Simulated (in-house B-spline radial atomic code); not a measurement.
Solving the quasi-particle equation for 7s up of Ds⁴⁺

Configuration [Rn] 5f14 6d5 7s1, highest spin, start r2SCAN; correlation leaves out the 5 deepest shells. Computed with an all-electron radial atomic-structure program (B-spline basis): all electrons, scalar-relativistic (spin-free one-electron X2C), finite nucleus, each spin shell either full or empty, empty states to l = 9 with an (l + 1/2)⁻⁴ tail; G0W0 by contour deformation at full frequency.

The configuration is carried over from the isoelectronic series.

RPA overbinds a lone outer s electron by self-correlation, and G0W0 tends to as well.

At the mean-field level ε = -48.441 eV the matrix elements are Σx = -22.174 eV, v_xc = -18.517 eV and Σc(ε) = -1.75 eV, and the slope of the correlation self-energy is dΣc/dω = -0.0346. The quasi-particle energy solves E = ε + Σx − v_xc + Σc(E).

What does the linearised equation give?

Z = 1/(1 − dΣc/dω) = 1/1.0346 = 0.9666. The first-order shift is Σx − v_xc + Σc(ε) = -22.174 − (-18.517) + (-1.75) = -5.407 eV, so E ≈ ε + Z × shift = -48.441 + 0.9666 × (-5.407) = -53.667 eV.

How does that compare with the full solution and with static screening?

Solving the equation at full frequency dependence gives E = -53.669 eV, where Σc = -1.571 eV and the weight is 0.967; the linearised value is off by 1 meV. Leaving Z out would give -53.848 eV. Static COHSEX puts -3.323 eV in place of Σc and gives -55.421 eV, 1.75 eV deeper.

Time and hardware: the run behind this needed 16 s of wall time on one thread of Arm Neoverse V1. The host was shared with other jobs, which can slow a run.
